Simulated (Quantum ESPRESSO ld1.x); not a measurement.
Cf+, configuration [Rn] 5f8.5 7s1 7p1.5 (fractional occupations, a model configuration). All-electron calculation, Dirac Kohn-Sham, revPBE, spin-unpolarised, spherical densities, point nucleus; open shells fill j = l - 1/2 first. Program: ld1.x of Quantum ESPRESSO 7.5.

Spin-orbit splittings of the eigenvalues, e(l+1/2) - e(l-1/2), with zeta = 2 splitting/(2l+1) and mean radii in bohr:

| shell | occ. | splitting (eV) | zeta (eV) | <r> j=l-1/2 | <r> j=l+1/2 |
|---|---|---|---|---|---|
| 2p | 6 | 5273 | 3515 | 0.04099 | 0.05209 |
| 3p | 6 | 1235 | 823.5 | 0.1249 | 0.1448 |
| 3d | 10 | 240.6 | 96.22 | 0.1244 | 0.1301 |
| 4p | 6 | 332.2 | 221.5 | 0.2858 | 0.3240 |
| 4d | 10 | 59.52 | 23.81 | 0.3182 | 0.3293 |
| 4f | 14 | 16.31 | 4.661 | 0.3132 | 0.3185 |
| 5p | 6 | 84.44 | 56.29 | 0.6087 | 0.6890 |
| 5d | 10 | 12.58 | 5.031 | 0.7563 | 0.7837 |
| 5f | 8.5 | 1.766 | 0.5047 | 1.102 | 1.134 |
| 6p | 6 | 14.09 | 9.393 | 1.421 | 1.663 |
| 7p | 1.5 | 1.484 | 0.9894 | 3.945 | 4.532 |

Cost: the run behind this took 1.4 s on one thread (processor not recorded).
